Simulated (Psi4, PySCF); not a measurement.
HS, charge -1, singlet, geometry from GFN2-xTB (a state made from the parent by changing its charge). Base run: HF/aug-cc-pVDZ, TDA in PySCF.

Input for PySCF:
```python
from pyscf import gto, scf, tdscf

mol = gto.M(
    atom='''
S    -0.000000   -0.000000   -0.078642
H     0.000000    0.000000    1.258266
''',
    basis='aug-cc-pvdz',
    charge=-1,
    spin=0,
    verbose=3,
)

mf = scf.RHF(mol)
mf.kernel()
td = mf.TDA()
td.nstates = 5
td.kernel()
td.analyze()
```

Programs used: Psi4, PySCF; a row that names a program was run with it.

Each row names what was changed in the base input (with any setting that the change needs).

| change | first excitation (eV) | oscillator strength of the first | second (eV) |
|---|---|---|---|
| base | 3.53 | 0.074 | 3.53 |
| functional = pbe0 | 2.88 | 0.064 | 2.88 |
| nstates = 2 | 3.53 | 0.074 | 3.53 |
| conv_tol = 1e-3 | 3.53 | 0.074 | 3.53 |
| functional = b3lyp | 2.72 | 0.065 | 2.72 |
| functional = pbe | 2.46 | 0.059 | 2.46 |
| code = psi4 | 3.53 | 0.073 | 3.53 |
| functional = m062x | 2.97 | 0.061 | 2.97 |
| basis = 6-31G* | 6.60 | 0.005 | 6.60 |
| functional = camb3lyp | 3.02 | 0.071 | 3.02 |
| states = triplets | 3.29 | - | 3.29 |

An iterative solver can miss low states, so a row lists the states that it found.
